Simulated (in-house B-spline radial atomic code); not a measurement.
Ionisation energies along the 73-electron series, configuration [Xe] 4f14 5d5, as differences of self-consistent energies. NIST's values go from ground level to ground level; the uncertainty of those that are theory runs from under 0.1 % in few-electron ions to several per cent in heavy many-electron ones. Computed with an all-electron radial atomic-structure program (B-spline basis): non-relativistic Hartree-Fock, average of the configuration, point nuclei.

This level leaves out relativity, spin-orbit splitting included, which matters for heavy ions.

```tsv
ion	configuration after	ionisation energy (eV)	IE/(q+1)² (eV)	-ε less Coulomb ΔSCF (eV)	tabulated value (eV)	computed minus tabulated (eV)
Re2+	[Xe] 4f14 5d4	26.6	2.9527	0.9559	27	-0.4
Os3+	[Xe] 4f14 5d4	41.3	2.5808	0.89221	41	0.3
Ir4+	[Xe] 4f14 5d4	57.7	2.3091	0.85471	57	0.7
Pt5+	[Xe] 4f14 5d4	75.7	2.1036	0.83046	75	0.7
Au6+	[Xe] 4f14 5d4	95.2	1.9428	0.81382	94	1.2
Hg7+	[Xe] 4f14 5d4	116.1	1.8137	0.80199	113.9	2.2
Tl8+	[Xe] 4f14 5d4	138.3	1.7075	0.79343	135	3.3
Pb9+	[Xe] 4f14 5d4	161.9	1.6186	0.78717	158	3.9
Bi10+	[Xe] 4f14 5d4	186.7	1.543	0.78266	183	3.7
Po11+	[Xe] 4f14 5d4	212.8	1.4779	0.77945	209	3.8
At12+	[Xe] 4f14 5d4	240.2	1.4212	0.77727	236	4.2
Rn13+	[Xe] 4f14 5d4	268.8	1.3713	0.7759	264	4.8
Fr14+	[Xe] 4f14 5d4	298.6	1.327	0.77518	293	5.6
Ra15+	[Xe] 4f14 5d4	329.6	1.2875	0.775	324	5.6
Ac16+	[Xe] 4f14 5d4	361.8	1.2519	0.77524	355	6.8
Th17+	[Xe] 4f14 5d4	395.2	1.2198	0.77584	389	6.2
Pa18+	[Xe] 4f14 5d4	429.8	1.1905	0.77673	423	6.8
U19+	[Xe] 4f14 5d4	465.5	1.1638	0.77788	458	7.5
Np20+	[Xe] 4f14 5d4	502.5	1.1394	0.77922	495	7.5
Pu21+	[Xe] 4f14 5d4	540.5	1.1168	0.78073	532	8.5
Am22+	[Xe] 4f14 5d4	579.8	1.096	0.78238	571	8.8
Cm23+	[Xe] 4f14 5d4	620.2	1.0767	0.78415	611	9.2
Bk24+	[Xe] 4f14 5d4	661.7	1.0587	0.78601	652	9.7
Cf25+	[Xe] 4f14 5d4	704.4	1.042	0.78795	695	9.4
```

Timing: 48 timed runs behind this took 0.07 to 0.15 s of wall time each (median 0.11 s), on one thread (processor not recorded).
